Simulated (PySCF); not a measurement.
Isomers of C3H10Si2. The calculation used PySCF, PBE0-D3(BJ)/def2-SVP geometry optimisation, gas phase. One conformer each; no zero-point energy, no entropy. No frequencies were run at this level. Point groups hold within 0.08 Å.

Problem. Order them by energy at this level, lowest first, and give relative energies in kcal/mol.
A. `[CH3:1][SiH2:2]/[CH:3]=[CH:4]\[SiH3:5]` with C1–Si2–C3–C4 -176°
B. `[SiH2]1C[SiH](C1)C`
C. `[CH3:1][SiH2:2]/[CH:3]=[CH:4]/[SiH3:5]` with C1–Si2–C3–C4 1°
D. `[CH2:1]1[CH2:2][SiH2:3][SiH2:4][CH2:5]1` with C5–C1–C2–Si3 52°, C1–C2–Si3–Si4 -26°, C2–Si3–Si4–C5 -1°, Si3–Si4–C5–C1 27°
E. `[CH3:1][CH:2]1[SiH2:3][CH2:4][SiH2:5]1` with C1–C2–Si3–C4 -145°, C2–Si3–C4–Si5 18°, Si3–C4–Si5–C2 -18°, C1–C2–Si5–C4 145°

Solution. B (0.0), D (6.6), E (11.3), C (28.4), A (30.7).

As drawn, the lowest has a four-membered ring, which the highest lacks; the highest has a C=C bond outside aromatic rings, which the lowest lacks. Neighbours under 2.5 kcal/mol apart (C[SiH2]/C=C/[SiH3] and C[SiH2]/C=C\[SiH3]) can change places with a better method, another conformer or zero-point energy. C[SiH2]/C=C/[SiH3] and C[SiH2]/C=C\[SiH3] are stereoisomers, 2.3 kcal/mol apart in the conformers taken.

| SMILES | E (Eh) | E rel (kcal/mol) | dipole (D) | point group | A, B, C (MHz) |
| --- | --- | --- | --- | --- | --- |
| C[SiH]1C[SiH2]C1 | -698.68803 | 0.0 | 0.78 | Cs | 5469, 2171, 1895 |
| C1C[SiH2][SiH2]C1 | -698.67747 | 6.6 | 1.11 | Cs | 3583, 3228, 1876 |
| CC1[SiH2]C[SiH2]1 | -698.67008 | 11.3 | 0.51 | Cs | 3883, 2964, 1854 |
| C[SiH2]/C=C/[SiH3] | -698.64272 | 28.4 | 0.81 | Cs | 8164, 1112, 1008 |
| C[SiH2]/C=C\[SiH3] | -698.63907 | 30.7 | 1.18 | near Cs | 8150, 1261, 1129 |

Problem. How do the relative energies change in single points at PBE0/pcSseg-1 (no added dispersion term) on the same geometries?

Solution. 
```tsv
SMILES	PBE0-D3(BJ)/def2-SVP (kcal/mol)	PBE0/pcSseg-1 (kcal/mol)	shift
C[SiH]1C[SiH2]C1	0.0	0.0	0.0
C1C[SiH2][SiH2]C1	6.6	8.5	+1.9
CC1[SiH2]C[SiH2]1	11.3	12.0	+0.7
C[SiH2]/C=C/[SiH3]	28.4	27.2	-1.2
C[SiH2]/C=C\[SiH3]	30.7	29.9	-0.8
```

Each column counts from its own lowest isomer. The order is unchanged; the largest shift is 1.9 kcal/mol.

Wall-clock times with 15 atoms in the input: PBE0/pcSseg-1 NMR shielding (5 runs), 13 to 19 s each; PBE0-D3(BJ)/def2-SVP geometry optimisation (5 runs), 30 to 76 s each. They ran on one thread of Arm Neoverse V1 or Intel Xeon Platinum 8488C (where recorded). This isn't a like-for-like benchmark. Some hosts were shared, so the times are rough.
